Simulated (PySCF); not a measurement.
A survey of ³¹P NMR shifts

A single conformation, averaged over atoms made equivalent by symmetry, fast rotation or ring inversion, in vacuum, non-relativistic Hamiltonian. Coordinates at the GFN2-xTB level; shieldings: GIAO PBE0/pcSseg-1; PySCF 2.14.

Shieldings were converted by a linear fit to measured shifts: ³¹P: δ = 270.09 − 0.828σ (rms 18.1 ppm, 64 shifts vs H3PO4, solution or neat liquid). A few per cent of atoms miss by over 2 rms, more outside the fitted compound classes.

Problem. Give the ³¹P shifts of `C#CC[P@@](=S)(C=C)C(F)(F)F`, `CCP(=S)(CC)C(F)(F)F`.

Solution. 
```tsv
compound	environment	δ (ppm)
C#CC[P@@](=S)(C=C)C(F)(F)F	phosphorus bonded to 3 C, S	34.4
CCP(=S)(CC)C(F)(F)F	phosphorus bonded to 3 C, S	47.3
```

Problem. Match the shifts 234.3, 105.0, 43.8, 13.7, -239.9 ppm to `CS[SiH2][Si@H](P)[SiH2][SiH3]`, `FC(F)=C(F)[P@]1(=S)C=CCC1`, `CC(C)(C)c1oc(F)cp1`, `C#Cc1ccpc(C=O)c1`, `C=C[P@@]1(=O)CCC(C)=C1F`.

Solution. 234.3: C#Cc1ccpc(C=O)c1 (phosphorus bonded to 2 C, in a 6-membered ring); 105.0: CC(C)(C)c1oc(F)cp1 (phosphorus bonded to 2 C, in a 5-membered ring); 43.8: FC(F)=C(F)[P@]1(=S)C=CCC1 (phosphorus bonded to 3 C, S, in a 5-membered ring); 13.7: C=C[P@@]1(=O)CCC(C)=C1F (phosphorus bonded to 3 C, O, in a 5-membered ring); -239.9: CS[SiH2][Si@H](P)[SiH2][SiH3] (phosphorus bonded to Si, 2 H).

Timing: 7 timed runs behind this (PBE0/pcSseg-1 NMR shielding; inputs of 15 to 20 atoms) needed 38 s to 2.5 min of wall time each (median 65 s), on one thread of various Arm Neoverse and Intel Xeon processors (where recorded). Some hosts were shared with other jobs, which can slow a run.
